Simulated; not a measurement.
The numbers below are computed, except where a source is named.
Kinetic energies: the exact non-interacting value of the Kohn-Sham orbitals and orbital-free approximations, as 100 (|E| - |E exact|)/|E exact|, negative where the magnitude is too small. Species: Mg+ [Ne] 3s1; U64+ [Ar] 3d10; He [He]. Level of theory: non-relativistic Kohn-Sham, PBE, spin-polarised, spherical densities, point nucleus (a radial shooting solver on a logarithmic mesh with Libxc functionals). Every spin shell is full or empty, so the densities are truly spherical. Functionals are evaluated on that one density, not self-consistently.

functional,Mg+,U64+,He
exact (hartree),199.333,22103.7,2.85595
Thomas-Fermi,-7.92,-4.73,-11.25
von Weizsacker,-33.59,-60.14,0.00
TF + vW/5,+5.36,+3.24,+8.75
LC94,+0.08,+0.39,-0.44
revAPBEK,+0.64,+0.59,+0.38
Pearson,-1.99,-0.63,-4.91
LKT,+34.25,+18.87,+58.84
PG1,+28.01,+15.00,+51.16
DePristo-Kress,-0.06,+0.22,-0.41

Timing: 3 timed runs behind this took 0.13 to 0.2 s of wall time each, on one thread (processor not recorded).
